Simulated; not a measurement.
Problem. The mean radii <r> (bohr) of the occupied orbitals of an atom or ion are listed with their occupations. Method: Dirac Kohn-Sham, PBEsol, spin-unpolarised, spherical densities, finite nucleus; Fermi nuclear charge, rms radius of each element as measured or else 0.836 A^(1/3) + 0.57 fm; computed with a radial shooting solver on a logarithmic mesh with Libxc functionals.

orbital  occ.      <r>
1s1/2       2  0.01457
2s1/2       2  0.06048
2p1/2       2  0.04922
2p3/2       4  0.05890
3s1/2       2   0.1573
3p1/2       2   0.1481
3p3/2       4   0.1656
3d3/2       4   0.1432
3d5/2       6   0.1484
4s1/2       2   0.3439
4p1/2       2   0.3430
4p3/2       4   0.3787
4d3/2       4   0.3780
4d5/2       6   0.3889
4f5/2       6   0.3851
4f7/2       8   0.3907
5s1/2       2   0.7325
5p1/2       2   0.7680
5p3/2       4   0.8495
5d3/2       4   0.9794
5d5/2       6    1.011
6s1/2       2    1.678
6p1/2       2    1.915
6p3/2       4    2.177
7s1/2       2    4.720

Name the element and its charge. Open shells, if any, fill j = l - 1/2 first.

Solution. Z = 88, radium, charge 0: Ra in [Rn] 7s2. The 1s radius gives Z: for a bare nucleus <r> = (2 gamma + 1)/(2Z) with gamma = sqrt(1 - (Z/c)^2), 0.01439 bohr for Z = 88, and screening makes it slightly larger (0.01457 here). The occupations add up to 88, and the charge is Z minus that.

The calculation behind this took 0.23 s on one thread (processor not recorded).
